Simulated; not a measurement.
Cost and result for the atomization energy of `C[SiH](I)C=N` (11 atoms, 10 bonds).

Z-matrix (Å, degrees):
```
C
Si 1 1.852
H 1 1.091 2 110.9
H 1 1.091 2 110.1 3 -120.9
H 1 1.093 2 109.3 3 120.4
I 2 2.455 1 111.1 3 61.0
C 2 1.886 1 111.4 3 178.7
H 2 1.486 1 113.0 3 -57.7
N 7 1.269 2 117.9 1 4.4
H 7 1.100 2 119.3 1 -175.0
H 9 1.023 7 111.8 2 -179.8
```

The species carries charge 0 and has multiplicity 1. Correlated methods include outer-core shells of I, which these sets cover unevenly. I takes the def2 core potential. Geometry: relaxed with PBE0-D4/def2-TZVP. It is one conformer, not always the lowest. Program: an electronic-structure code. All runs use 4 threads of an Intel Xeon on a shared host. Times are those of one run each, without the atoms' runs, and a repeat can differ threefold. Electronic energies, without spin–orbit coupling; frozen cores. CCSD(T)/CBS adds CCSD(T) − MP2 in def2-TZVPP to the MP2 limit, and its time is that of the two runs behind it. T1 = 0.010. With those shells the extrapolation isn't a true limit. B3LYP takes the VWN-RPA correlation (the form of Gaussian; ORCA's B3LYP/G). HSE06 is the plane-wave form, built on full-range PBE exchange.

CCSD(T)/CBS is a level of theory with its own doubt, some kJ/mol a heavy atom from the limit and from the frozen cores, so smaller differences don't rank the functionals.

```json
{"level": "LDA (SPW92)/def2-TZVPP", "functions": "269", "wall time": "1.4 s"}
{"level": "BLYP-D4/def2-TZVPP", "functions": "269", "wall time": "2.1 s"}
{"level": "PBE-D4/def2-TZVPP (with forces)", "functions": "269", "wall time": "2.5 s"}
{"level": "HSE06-D4/def2-TZVPP", "functions": "269", "wall time": "3.6 s"}
{"level": "r2SCANh-D4/def2-TZVPP", "functions": "269", "wall time": "4.4 s"}
{"level": "B3LYP-D4/def2-TZVPP (with forces)", "functions": "269", "wall time": "5 s"}
{"level": "B2PLYP/def2-TZVPP", "functions": "269", "wall time": "6.5 s"}
{"level": "ωB97X-V/def2-TZVPP", "functions": "269", "wall time": "7.5 s"}
{"level": "CCSD(T)/def2-SVP", "functions": "116", "wall time": "7.5 s"}
{"level": "ωB97M-V/def2-TZVPP (with forces)", "functions": "269", "wall time": "11 s"}
{"level": "MP2/def2-QZVPP", "functions": "503", "wall time": "29 s"}
{"level": "CCSD(T)/def2-TZVPP", "functions": "269", "wall time": "3.1 min"}
{"level": "CCSD(T)/CBS(def2)", "functions": "–", "wall time": "3.6 min"}
```

Question: What atomization energy does each give, and how far from CCSD(T)/CBS? (An estimate is asked.)

Answer: Computed: 
```json
{"level": "LDA (SPW92)/def2-TZVPP", "atomization (kJ/mol)": "4485.3", "difference from CCSD(T)/CBS": "541.1", "per bond": "54.1"}
{"level": "BLYP-D4/def2-TZVPP", "atomization (kJ/mol)": "3936.8", "difference from CCSD(T)/CBS": "-7.4", "per bond": "-0.7"}
{"level": "PBE-D4/def2-TZVPP (with forces)", "atomization (kJ/mol)": "4020.1", "difference from CCSD(T)/CBS": "75.9", "per bond": "7.6"}
{"level": "HSE06-D4/def2-TZVPP", "atomization (kJ/mol)": "3953.2", "difference from CCSD(T)/CBS": "9.0", "per bond": "0.9"}
{"level": "r2SCANh-D4/def2-TZVPP", "atomization (kJ/mol)": "3913.3", "difference from CCSD(T)/CBS": "-30.9", "per bond": "-3.1"}
{"level": "B3LYP-D4/def2-TZVPP (with forces)", "atomization (kJ/mol)": "3940.9", "difference from CCSD(T)/CBS": "-3.3", "per bond": "-0.3"}
{"level": "B2PLYP/def2-TZVPP", "atomization (kJ/mol)": "3890.4", "difference from CCSD(T)/CBS": "-53.8", "per bond": "-5.4"}
{"level": "ωB97X-V/def2-TZVPP", "atomization (kJ/mol)": "3950.2", "difference from CCSD(T)/CBS": "6.0", "per bond": "0.6"}
{"level": "CCSD(T)/def2-SVP", "atomization (kJ/mol)": "3689.5", "difference from CCSD(T)/CBS": "-254.7", "per bond": "-25.5"}
{"level": "ωB97M-V/def2-TZVPP (with forces)", "atomization (kJ/mol)": "3944.2", "difference from CCSD(T)/CBS": "0.0", "per bond": "0.0"}
{"level": "MP2/def2-QZVPP", "atomization (kJ/mol)": "3952.6", "difference from CCSD(T)/CBS": "8.4", "per bond": "0.8"}
{"level": "CCSD(T)/def2-TZVPP", "atomization (kJ/mol)": "3825.5", "difference from CCSD(T)/CBS": "-118.7", "per bond": "-11.9"}
{"level": "CCSD(T)/CBS(def2)", "atomization (kJ/mol)": "3944.2", "difference from CCSD(T)/CBS": "0.0", "per bond": "0.0"}
```

At CCSD(T), def2-SVP lies −254.8 kJ/mol from the extrapolated value and def2-TZVPP −118.7 kJ/mol: correlation converges slowly with the basis, and small sets miss more of it in the bonded molecule than in its fragments. In def2-TZVPP, CCSD(T) changes the Hartree–Fock value by +1004.2 kJ/mol (the triples alone add +65.7 kJ/mol) and MP2 changes it by +1061.1 kJ/mol; breaking electron pairs costs correlation energy, which Hartree–Fock lacks. From PBE to PBE0 (25 % exact exchange), in def2-TZVPP and without D4, the atomization energy moves by −66.1 kJ/mol: exact exchange takes away binding that semilocal exchange gives to molecules.

Spin–orbit coupling would lower the free I atoms strongly, and the atomization energy with them, by more than many differences here.
